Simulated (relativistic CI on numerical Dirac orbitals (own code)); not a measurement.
**Radial parameters of Mt³⁷⁺**

These numbers are calculated, not measured: Dirac-Coulomb-Breit CI, KLI orbitals optimised for each configuration, QED by a radiative potential, unscaled Slater integrals (own radial code, finite nucleus).

Slater integrals F^k, G^k are unscaled and averaged over j, outside the closed core [Kr] 4d10 4f14; ζ comes from projecting the Hamiltonian with its Breit term on Σ l·s of the shell.

- 5s²5p⁶5d⁴: F^2(5d,5d) = 188700, F^4(5d,5d) = 130880, ζ(5d) = 108740 cm⁻¹; <r>(5d) = 0.5479, <r^2>(5d) = 0.3378 (bohr units).
- 5s²5p⁶5d³5f: F^2(5d,5d) = 188690, F^4(5d,5d) = 130860, ζ(5d) = 108940, F^2(5d,5f) = 181290, F^4(5d,5f) = 124460, G^1(5d,5f) = 222960, G^3(5d,5f) = 144410, G^5(5d,5f) = 106190, ζ(5f) = 19977 cm⁻¹; <r>(5d) = 0.5479, <r^2>(5d) = 0.3378, <r>(5f) = 0.575, <r^2>(5f) = 0.3749 (bohr units).
- 5s²5p⁵5d⁵: ζ(5p) = 1.1079e+06, F^2(5d,5d) = 188770, F^4(5d,5d) = 130920, F^2(5p,5d) = 194090, G^1(5p,5d) = 237860, G^3(5p,5d) = 152450, ζ(5d) = 109120 cm⁻¹; <r>(5p) = 0.5044, <r^2>(5p) = 0.2857, <r>(5d) = 0.5476, <r^2>(5d) = 0.3375 (bohr units).

Question: Give the Racah parameters of the d shell in 5s²5p⁶5d⁴.

Answer: B = F²/49 − 5F⁴/441 = 2367 cm⁻¹ and C = 35F⁴/441 = 10387 cm⁻¹.

Averages of the first 10 configurations, taken without configuration mixing, which lowers the lowest level and can move excited configurations by several eV; other configurations of the list can lie among them:

```json
{"Configuration": "5s²5p⁶5d⁴", "Parity": "even", "States": "210", "Average energy above the lowest level (eV)": "83.4"}
{"Configuration": "5s²5p⁶5d³5f", "Parity": "odd", "States": "1680", "Average energy above the lowest level (eV)": "301.2"}
{"Configuration": "5s²5p⁵5d⁵", "Parity": "odd", "States": "1512", "Average energy above the lowest level (eV)": "335.8"}
{"Configuration": "5s²5p⁶5d³5g", "Parity": "even", "States": "2160", "Average energy above the lowest level (eV)": "501.5"}
{"Configuration": "5s²5p⁶5d³6s", "Parity": "even", "States": "240", "Average energy above the lowest level (eV)": "351.7"}
{"Configuration": "5s5p⁶5d⁵", "Parity": "even", "States": "504", "Average energy above the lowest level (eV)": "586.1"}
{"Configuration": "5s²5p⁶5d²5f6s", "Parity": "odd", "States": "1260", "Average energy above the lowest level (eV)": "570.7"}
{"Configuration": "5s²5p⁶5d³6p", "Parity": "odd", "States": "720", "Average energy above the lowest level (eV)": "462.2"}
{"Configuration": "5s5p⁶5d⁴5f", "Parity": "odd", "States": "5880", "Average energy above the lowest level (eV)": "802.5"}
{"Configuration": "5s²5p⁶5d²6s6p", "Parity": "odd", "States": "540", "Average energy above the lowest level (eV)": "732.1"}
```

Run time: the run behind this took 2.4 s (wall time) on one thread of Intel Xeon Platinum 8488C (Sapphire Rapids). The host was shared, so the time is rough.
